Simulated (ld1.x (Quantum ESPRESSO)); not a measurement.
# Transferability test, RRKJ potential for plutonium

```json
{
  "Element": "plutonium (Pu)",
  "Generator": "ld1.x (Quantum ESPRESSO) 7.5",
  "Type": "norm-conserving RRKJ (Kleinman–Bylander form)",
  "Functional": "PBE",
  "Relativity": "scalar-relativistic",
  "Frozen core": "[Rn]",
  "Valence charge": "8",
  "Reference configuration": "5f6 6d0 7s1.5 7p0.5",
  "Partial waves": "7p (bound): rc 4.20 bohr; 6d (bound, empty): rc 3.75 bohr; 5f (bound): rc 1.75 bohr; 7s (bound): rc 3.45 bohr",
  "Local potential": "the s channel",
  "Core correction": "Bessel-smoothed model core inside 1.60 bohr"
}
```

Energies are relative to the spin-unpolarised reference configuration 5f6 6d0 7s1.5 7p0.5; without spin polarisation the order of configurations can differ from experiment.

| valence configuration | charge | ΔE all-electron (eV) | error AE − PS (meV) |
| --- | --- | --- | --- |
| 5f6 6d0 7s2 7p0 | 0 | -1.471 | -0.8 |
| 5f6 6d0 7s1 7p0 | +1 | 4.856 | -7.5 |
| 5f6 6d0 7s0 7p0 | +2 | 16.576 | -61 |
| 5f6 6d1 7s0 7p0 | +1 | 7.054 | -29 |
| 5f4 6d0 7s0 7p0 | +4 | 73.891 | -4143 |
| 5f6 6d0 7s1 7p1 | 0 | 1.533 | -4.6 |
| 5f5 6d1 7s1 7p0 | +1 | 7.280 | -435 |

These tests converged, but a pseudo level misses the all-electron one widely, so the file describes the atom poorly there or has found another state: 5f4 6d0 7s0 7p0: 5f by 4.2 eV (a node warning on the way).

The run behind this needed 3.2 s (wall time) on one thread (processor not recorded).
